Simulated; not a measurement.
The astatine ion At2+, 83 electrons, occupied as [Hg] 6p3 (the NIST ground configuration). All-electron calculation, scalar-relativistic Kohn-Sham, TASK exchange with Perdew-Wang LDA correlation, spin-polarised, spherical densities, finite nucleus; open shells are filled with parallel spins first (spin-orbit coupling, left out, can overturn this in heavy ions); meta-GGA in the generalised Kohn-Sham scheme; Fermi nuclear charge, rms radius 5.5391 fm. Program: a radial shooting solver on a logarithmic mesh with Libxc functionals.

Normalised radial functions P(r) = r R(r), r in bohr:

```
   r/bohr * 5p up, o 5p down, + 5d down (the largest magnitude, 1.25, reaches the edge; | marks zero, & curves that meet)
 0.002637                             &
 0.003574                             +&
 0.004805                             +&
  0.00646                             +&
 0.008755                             + &
  0.01177                             +  &
  0.01595                             +    &
  0.02145                             |+    &
  0.02907                             | +    &
  0.03908                             |  +   &
  0.05255                             |   &+
  0.07121                           & |       +
  0.09574                     &       |        +
   0.1298                   &         |     +
   0.1745                         &   +
   0.2364                    +        |        &
   0.3179                 +           |              &
   0.4274                       +     |    &
   0.5792             &               |       +
   0.7787  &                          |                    +
    1.055       &                     |                      +
    1.419                  &          |               +
    1.923                          &  |       +
    2.586                            &|  +
    3.476                             &+
    4.711                             &
    6.334                             &
```

5p up: eigenvalue -140.51 eV, 3 radial nodes at r = 0.0662, 0.190, 0.459 bohr, <r> = 0.897 bohr, 90 % of the charge inside 1.29 bohr. 5p down: eigenvalue -140.31 eV, 3 radial nodes at r = 0.0662, 0.190, 0.459 bohr, <r> = 0.897 bohr, 90 % of the charge inside 1.29 bohr. 5d down: eigenvalue -60.092 eV, 2 radial nodes at r = 0.174, 0.490 bohr, <r> = 1.11 bohr, 90 % of the charge inside 1.64 bohr.

The calculation behind this took 0.33 s of wall time on one thread (processor not recorded).
